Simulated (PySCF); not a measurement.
# Two-component Hartree-Fock for Rn⁴¹⁺ (radon, charge +41)

Start: [Kr] 4d9; 4d3/2 filled at m_j = -1/2, +1/2, +3/2; 4d5/2 filled at m_j = -5/2, -3/2, -1/2, +1/2, +3/2, +5/2. Calculated with PySCF 2.14 in an uncontracted even-tempered set (16 s from 5 bohr⁻², ratio 2.8; 14 p from 6.5 bohr⁻², ratio 2.8; 9 d from 6.5 bohr⁻², ratio 2.8; 3 f from 29 bohr⁻², ratio 3): generalised Hartree-Fock with the X2C-1e Hamiltonian and a Gaussian nucleus; one run each with spin-orbit coupling (SO) screened by Boettger's factors, then bare. This is a chosen level, not necessarily the ground level.

```csv
spinor shell,electrons,"ε, screened SO (eV)","ε, bare SO (eV)",weight of nominal j (bare SO),"rms radius, bare SO (bohr)"
1s1/2,2,-100722.4,-100719.5,1.000,0.0169
2s1/2,2,-19972.6,-19971.7,1.000,0.0684
2p1/2,2,-19257.4,-19318.5,1.000,0.0574
2p3/2,4,-16504.9,-16488.1,1.000,0.0664
3s1/2,2,-6306.3,-6306.1,1.000,0.173
3p1/2,2,-5986.6,-6000.5,1.000,0.165
3p3/2,4,-5345.8,-5341.9,1.000,0.182
3d3/2,4,-4836.9,-4848.0,1.000,0.158
3d5/2,6,-4704.9,-4698.1,1.000,0.163
4s1/2,2,-2705.1,-2705.0,1.000,0.358
4p1/2,2,-2556.0,-2560.3,1.000,0.357
4d3/2,3,-2137.4,-2140.7,0.999,0.374
4d5/2,6,-2097.7,-2095.7,1.000,0.384
```

Task: Where does 4p3/2 lie, and what is the 4p spin-orbit splitting (bare SO)?

Result: At -2359.9 eV, 200.34 eV above 4p1/2.

```json
{"quantity": "E (hartree)", "screened SO": "-22555.86363", "bare SO": "-22558.78179"}
{"quantity": "M_J", "screened SO": "3/2", "bare SO": "3/2"}
{"quantity": "⟨J²⟩", "screened SO": "3.750", "bare SO": "3.750"}
{"quantity": "⟨L²⟩", "screened SO": "6.167", "bare SO": "6.178"}
{"quantity": "⟨S²⟩", "screened SO": "0.917", "bare SO": "0.927"}
```

Each row is a mean over spinors that exchange with the open shell spreads, by up to 15.459 eV (4p1/2).

Breit and QED terms are absent; they matter most for the inner s and p1/2 levels.

Densities and radii are taken from the X2C orbitals without a picture-change correction, which distorts them close to the nucleus.
